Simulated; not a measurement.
# One reagent, a row of partners

Four-centre ligand exchange: H₂S meets different compounds of Zn. Each row is one chosen step, not always the lowest open to these reactants.

Gas-phase electronic energies, without zero-point energy, by CCSD(T) at an estimated basis limit (MP2 extrapolated from triple and quadruple zeta, plus CCSD(T) − MP2 in triple zeta); the program, def2-TZVPP and QZVPP, frozen cores, on PBE0-D4/def2-TZVP structures. Extrapolation: Hartree–Fock as exp(−7.88 √X), correlation as X^−2.97. All energies, in kcal/mol, count from the separated reactants, without counterpoise correction; the start and end structures are the complexes reached by relaxing down from the saddle, and deeper ones may exist. Brackets give SMILES, or, where every atom is bracketed, only which atoms are joined. Steps whose reference was doubtful or whose search ended elsewhere are left out.

| reactants | products | broken | formed | start structure | saddle | end structure | saddle by PBE-D4/TZ |
| --- | --- | --- | --- | --- | --- | --- | --- |
| C₂H₆Zn ([CH3][Zn][CH3]) + H₂S | CH₄SZn ([CH3][Zn][SH]) + CH₄ | C–Zn, H–S | C–H, S–Zn | -3.56 | ? | -31.47 | 12.19 |
| ZnH₂O₂ ([OH][Zn][OH]) + H₂S | ZnH₂SO ([OH][Zn][SH]) + H₂O, still joined by a dative O–Zn bond | H–S, O–Zn | H–O, S–Zn | -8.69 | -2.63 | -29.51 | -6.74 |
| ZnHOF ([OH][Zn][F]) + H₂S | ZnH₂SO ([OH][Zn][SH]) + HF | F–Zn, H–S | F–H, S–Zn | -10.78 | -2.26 | -13.99 | -7.38 |

Q: What is the height of the saddle for C₂H₆Zn ([CH3][Zn][CH3]) + H₂S? (An estimate is asked for; the value comes from the calculation.)

A: Computed: 18.71 kcal/mol relative to the separated reactants, the highest of the series; above its start structure the barrier is 18.71 − (-3.56) ≈ 22.28 kcal/mol.

Q: How do the PBE-D4 saddles lie against the coupled-cluster estimate?

A: All lower, by 4.11 to 6.52 kcal/mol.

T1 diagnostic: at most 0.018.

For scale, one of the runs: CCSD(T)/def2-TZVPP, 280 basis functions, launched by `dft run in.yaml --threads 8 --pin off --events-out ev --progress --plain --max-ram 19148MiB`. Time: 2.4 min of wall clock on 8 CPU threads of an Arm Neoverse V2; the host was shared. Peak host memory: 7.7 GiB.
